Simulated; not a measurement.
Calculated with an electronic-structure code (gas phase, PBE0-D4/def2-TZVP geometries, no zero-point term in ΔE). CCSD(T)/CBS adds triple-zeta CCSD(T) − MP2 to the extrapolated MP2 energy (def2 sets, frozen cores). This one scheme is used for every species. DFT in def2-TZVPP. Each species was taken in one conformer, which may not be the lowest.

Consider the hydrogenolysis of the Si–N bond: `N[SiH2]C[SiH](N)F` + H₂ → `N[SiH](F)C[SiH3]` + NH₃.

CCSD(T)/CBS gives +36.5 kJ/mol.

(1) Another level gave +35.9 kJ/mol. Which?
A. HF/def2-TZVPP
B. PBE/def2-TZVPP
C. MP2/def2-TZVPP
D. SCS-MP2/def2-TZVPP

Largest T1 diagnostic among the species: 0.011.

Results:

(1) D. SCS-MP2/def2-TZVPP 35.9, MP2/def2-TZVPP 41.7, PBE 28.3, HF/def2-TZVPP 18.2 kJ/mol.

In def2-TZVPP, CCSD(T) changes the Hartree–Fock value by +16.3 kJ/mol (the triples alone add +3.8 kJ/mol) and MP2 changes it by +23.5 kJ/mol. The D4 term adds +11.1 kJ/mol with B3LYP and +6.2 kJ/mol with PBE0; it sums over pairs of atoms, weighted by their polarisabilities, and B3LYP, whose exchange is more repulsive, gets the larger term.

B3LYP here is the variant with VWN-RPA as its local correlation; programs differ in this.

CCSD(T)/CBS has its own doubt, a few kJ/mol and more with outer-core shells, so smaller differences from it don't rank the levels.

Wall-clock times of runs on species here: PBE0-D4/def2-TZVP relaxation (4 runs), 0.15 to 43 s each. They ran on 2 to 4 threads of AMD EPYC 7R13 or Arm Neoverse V2 (where recorded), plus one NVIDIA H100 GPU for one of the runs. Some shared hosts and GPUs; development build.
